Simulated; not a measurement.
All-electron atom: At2+ in [Hg] 6p3.

Calculated with a radial shooting solver on a logarithmic mesh with Libxc functionals: scalar-relativistic Kohn-Sham, LDA (Slater exchange, Perdew-Wang correlation), spin-unpolarised, spherical densities, finite nucleus; Fermi nuclear charge, rms radius 5.5391 fm.

Energy parts (eV):
total: -621696.11
kinetic: 709540.09
electron-nucleus: -1555991.65
Hartree: 235600.21
exchange-correlation: -10844.76

Orbitals (lengths in bohr, moments of r in powers of bohr; <r^-3> diverges for s and p1/2; r(90%) holds 90 % of the orbital's charge):
| orbital | occ. | eigenvalue (eV) | r(90%) | <r^2> | <1/r> | <r^-3> |
|---|---|---|---|---|---|---|
| 1s | 2 | -95803.01 | 0.0281 | 0.0003257 | 107.1 | - |
| 2s | 2 | -17387.25 | 0.100 | 0.004916 | 25.19 | - |
| 2p | 6 | -14803.78 | 0.0961 | 0.004238 | 21.85 | 34150 |
| 3s | 2 | -4256.715 | 0.244 | 0.03156 | 9.329 | - |
| 3p | 6 | -3523.415 | 0.252 | 0.03297 | 8.369 | 8029 |
| 3d | 10 | -2806.609 | 0.237 | 0.02733 | 7.832 | 952.2 |
| 4s | 2 | -1016.437 | 0.521 | 0.1491 | 4.039 | - |
| 4p | 6 | -776.0993 | 0.562 | 0.1716 | 3.611 | 2019 |
| 4d | 10 | -507.8553 | 0.604 | 0.1906 | 3.255 | 213.8 |
| 4f | 14 | -214.1743 | 0.657 | 0.2071 | 2.883 | 45.03 |
| 5s | 2 | -205.7684 | 1.12 | 0.6949 | 1.746 | - |
| 5p | 6 | -136.1118 | 1.28 | 0.8998 | 1.502 | 413.2 |
| 5d | 10 | -58.8126 | 1.66 | 1.434 | 1.174 | 31.28 |
| 5f | 0 | -5.6383 | 6.58 | 19.74 | 0.3311 | 0.3731 |
| 6s | 2 | -37.5721 | 2.70 | 3.963 | 0.6861 | - |
| 6p | 3 | -23.3628 | 3.40 | 6.197 | 0.5403 | 52.26 |
| 7s | 0 | -11.2026 | 6.06 | 20.44 | 0.2970 | - |

The highest occupied level is 6p at -23.363 eV. The density falls to 0.001 e/bohr^3 at r = 4.03 bohr. Summed over all electrons, <r^2> = 54.35 bohr^2, which gives a Langevin (diamagnetic) susceptibility term of -43 x 10^-6 cm^3/mol.

Run time: the run behind this needed 0.18 s of wall time on one thread (processor not recorded).
